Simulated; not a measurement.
Reactions of C2H5BrSi (`[SiH3]C=CBr`).

Isolated molecules relaxed with PBE0-D4/def2-TZVP; ΔE leaves out vibrations. CCSD(T)/CBS is the MP2 limit (def2-TZVPP, def2-QZVPP) plus CCSD(T) − MP2 in def2-TZVPP, frozen cores. This one scheme is used for every species. Double bonds are as drawn, so ΔE can hold a change between cis and trans. Functionals use def2-TZVPP. def2 core potentials past Kr. For Br, Ga, Hf outer-core shells are correlated without core-valence functions, which leaves a few kJ/mol of doubt a bond. Scalar relativity is left out up to krypton. One conformer a species, not always the lowest.

```
                                                                                  reaction  CCSD(T)/CBS(def2) (kJ/mol)
                         `[SiH3]/C=C/Br` + `CN[SiH](O)O` → `CN([SiH3])[SiH](O)O` + `C=CBr`                           ?
                      `[SiH3]/C=C/Br` + `C[NH][AlH][F]` → `C[N]([SiH3])[AlH][F]` + `C=CBr`                         -44
                              `[SiH3]/C=C/Br` + `[OH][GaH2]` → `[SiH3][O][GaH2]` + `C=CBr`                         -94
                                   `[SiH3]/C=C/Br` + `C=C(O)F` → `C=C(F)O[SiH3]` + `C=CBr`                         -79
                                                  `[SiH3]/C=C/Br` + H₂ → `C=C[SiH3]` + HBr                           ?
                                 `[SiH3]/C=C/Br` + `N[SiH2]S` → `N[SiH2]S[SiH3]` + `C=CBr`                         -59
`[SiH3]/C=C/Br` + `C[O][Hf]([NH2])([OH])[OH]` → `C[O][Hf]([NH2])([OH])[O][SiH3]` + `C=CBr`                        -113
```

Q: Fill in the missing values. (Best estimate.)

A: Computed: `[SiH3]/C=C/Br` + `CN[SiH](O)O` → `CN([SiH3])[SiH](O)O` + `C=CBr`: -43.7 kJ/mol; `[SiH3]/C=C/Br` + H₂ → `C=C[SiH3]` + HBr: -63.7 kJ/mol.

Largest T1 diagnostic: 0.015, for `[OH][GaH2]`.

Wall-clock times of runs on species here (2 to 16 atoms): PBE0-D4/def2-TZVPP single point (17 runs), 0.05 to 4.4 s each on 2 to 4 threads, plus one NVIDIA H100 GPU for 3 of the runs; PBE0-D4/def2-TZVP vibrational analysis (11 runs), 0.15 s to 2.5 min each on 2 to 4 threads, plus one NVIDIA H100 GPU for 2 of the runs. They ran on various AMD EPYC and Arm Neoverse processors (where recorded). Some hosts and some GPUs were shared with other jobs. The program was a development build.
